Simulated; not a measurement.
Start from `CS(=O)(=O)c1ccccc1` and change one atom or group to get `[F][Hf]([F])([F])[c]1ccccc1`.

PBE0-D4/def2-TZVP geometries, multiplicity 1. Each molecule was computed in one conformer, which needn't be the lowest.

Elements past krypton have def2 core potentials.

```csv
property,`CS(=O)(=O)c1ccccc1`
size of the dipole moment (ωB97M-V/def2-TZVPP) / D,4.91
LUMO energy (PBE/def2-TZVPP) / eV,-2.17
HOMO energy (PBE/def2-TZVPP) / eV,-6.84
HOMO energy (ωB97M-V/def2-TZVPP) / eV,-10.06
HOMO–LUMO gap (PBE0/def2-TZVPP) / eV,6.64
size of the dipole moment (PBE/def2-TZVPP) / D,4.62
```

Question: Give the same properties after the change, and the shifts. (Estimate.)

Answer: the program gave:
```tsv
property	`[F][Hf]([F])([F])[c]1ccccc1`	shift
size of the dipole moment (ωB97M-V/def2-TZVPP) / D	1.68	-3.23
LUMO energy (PBE/def2-TZVPP) / eV	-2.35	-0.18
HOMO energy (PBE/def2-TZVPP) / eV	-6.66	0.18
HOMO energy (ωB97M-V/def2-TZVPP) / eV	-9.71	0.35
HOMO–LUMO gap (PBE0/def2-TZVPP) / eV	6.11	-0.53
size of the dipole moment (PBE/def2-TZVPP) / D	1.88	-2.74
```

With PBE0 the HOMO rises by 0.31 eV and the LUMO falls by 0.22 eV, so the gap narrows by about 0.53 eV. PBE moves the HOMO by 0.18 eV and ωB97M-V by 0.35 eV. Dipoles are sizes alone; their direction can turn.

Positive LUMOs are unbound, so they and the gaps depend on the basis.

Wall times of runs on species here (15 to 18 atoms): B97M-V/def2-TZVPP single point (2 runs), 3.5 to 4.1 s each; PBE0-D4/def2-TZVPP single point (2 runs), 2.9 to 5.5 s each; PBE0-D4/def2-TZVP relaxation (2 runs), 11 to 22 s each; PBE0-D4/def2-TZVP vibrational analysis, 3.1 min. They ran on one NVIDIA H100 GPU, with 4 threads of AMD EPYC 7R13. The hosts and some GPUs were shared, and the program was a development build.
